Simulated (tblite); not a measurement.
Species: C4H8SeSi.
Bonds: C1–C2, C2–C3 (triple), C3–Si4, Si4–C5, C5–Se6. Hydrogens: H7, H8, H9 on C1; H10, H11 on Si4; H12, H13 on C5; H14 on Se6.

Computed with GFN2-xTB (tblite), gas phase: L-BFGS steps from a force-field or distance-geometry start until the largest atomic force falls under 0.01 eV/Å.

Step 8: E = -475.2160 eV
```
atom  x, y, z in Å  |  force x, y, z in eV/Å
C1      2.4174   -1.0149   -1.9710    0.008  -0.007  -0.008
C2      1.5966   -0.4737   -0.9150    0.003  -0.001  -0.012
C3      0.9157   -0.0264   -0.0263    0.025   0.022   0.034
Si4    -0.0962    0.6807    1.3366   -0.046  -0.003   0.032
C5     -1.9351    0.3085    0.9648   -0.047  -0.003  -0.011
Se6    -2.5101    1.2112   -0.6857    0.001  -0.003  -0.008
H7      3.3022   -0.3925   -2.1039    0.001  -0.004  -0.017
H8      2.7307   -2.0262   -1.7125    0.004  -0.010  -0.017
H9      1.8568   -1.0423   -2.9050    0.003  -0.001   0.001
H10     0.0768    2.1355    1.4152    0.026  -0.013   0.004
H11     0.2150    0.0050    2.6032    0.009   0.019   0.002
H12    -2.1179   -0.7552    0.8221    0.042  -0.018   0.013
H13    -2.5795    0.6726    1.7635    0.008   0.003   0.025
H14    -3.8729    0.7171   -0.6132   -0.037   0.017  -0.039
```

Step 9: E = -475.2163 eV
```
atom  x, y, z in Å  |  force x, y, z in eV/Å
C1      2.4177   -1.0152   -1.9715    0.002  -0.003   0.001
C2      1.5968   -0.4737   -0.9151   -0.023   0.016   0.024
C3      0.9165   -0.0258   -0.0256    0.041   0.009   0.011
Si4    -0.0967    0.6811    1.3384   -0.036  -0.012  -0.010
C5     -1.9359    0.3082    0.9649   -0.021   0.007  -0.013
Se6    -2.5098    1.2111   -0.6858   -0.027  -0.015  -0.004
H7      3.3024   -0.3926   -2.1044    0.000  -0.007  -0.016
H8      2.7310   -2.0267   -1.7131    0.003  -0.005  -0.017
H9      1.8569   -1.0425   -2.9054    0.003  -0.001   0.002
H10     0.0776    2.1359    1.4152    0.023  -0.015   0.007
H11     0.2153    0.0051    2.6039    0.008   0.016   0.011
H12    -2.1174   -0.7554    0.8227    0.038  -0.027   0.010
H13    -2.5797    0.6721    1.7637   -0.004   0.007   0.033
H14    -3.8754    0.7177   -0.6150   -0.006   0.027  -0.038
```

Step 10: E = -475.2167 eV
```
atom  x, y, z in Å  |  force x, y, z in eV/Å
C1      2.4180   -1.0155   -1.9719   -0.008   0.004   0.013
C2      1.5968   -0.4736   -0.9151   -0.036   0.026   0.049
C3      0.9180   -0.0247   -0.0242    0.047  -0.002  -0.006
Si4    -0.0980    0.6813    1.3401   -0.013  -0.017  -0.050
C5     -1.9374    0.3080    0.9648    0.006   0.011  -0.006
Se6    -2.5100    1.2107   -0.6860   -0.048  -0.023  -0.002
H7      3.3026   -0.3928   -2.1054   -0.002  -0.009  -0.013
H8      2.7313   -2.0273   -1.7141    0.000   0.002  -0.015
H9      1.8570   -1.0427   -2.9058    0.001   0.000   0.003
H10     0.0791    2.1360    1.4153    0.018  -0.016   0.009
H11     0.2158    0.0057    2.6049    0.005   0.013   0.016
H12    -2.1159   -0.7561    0.8235    0.027  -0.028   0.007
H13    -2.5798    0.6717    1.7646   -0.015   0.006   0.030
H14    -3.8781    0.7188   -0.6177    0.018   0.033  -0.036
```

**Question.** Estimate the geometry and energy of step 11. (The exact step hangs on the optimiser's Hessian estimate; all steps are aligned on step 10, rigid shifts and turns removed.)

**Answer.** E = -475.2171 eV, largest force 0.073 eV/Å
```
atom  x, y, z in Å  |  force x, y, z in eV/Å
C1      2.4180   -1.0158   -1.9722   -0.017   0.010   0.019
C2      1.5967   -0.4732   -0.9148   -0.030   0.023   0.052
C3      0.9205   -0.0233   -0.0222    0.040  -0.009  -0.013
Si4    -0.0996    0.6813    1.3413    0.014  -0.016  -0.070
C5     -1.9393    0.3078    0.9647    0.025   0.007   0.006
Se6    -2.5113    1.2098   -0.6864   -0.049  -0.024  -0.001
H7      3.3028   -0.3933   -2.1069   -0.005  -0.008  -0.007
H8      2.7316   -2.0280   -1.7157   -0.003   0.009  -0.008
H9      1.8573   -1.0429   -2.9061   -0.004   0.001   0.005
H10     0.0812    2.1357    1.4157    0.011  -0.018   0.010
H11     0.2164    0.0066    2.6063   -0.002   0.013   0.012
H12    -2.1136   -0.7574    0.8247    0.013  -0.018   0.006
H13    -2.5802    0.6713    1.7661   -0.019  -0.001   0.018
H14    -3.8812    0.7209   -0.6218    0.026   0.031  -0.029
```

The energy changes by -0.0004 eV. The first-order estimate −F·Δx gives -0.0006 eV and the mean of the old and new forces, exact on a quadratic surface, -0.0004 eV. The step makes an angle of 61° with the force vector and moves no atom by more than 0.006 Å.

The cost below is that of the whole relaxation. Hardware: one thread, Arm Neoverse V2 (aarch64) (shared host). Cost: 0.23 s wall.
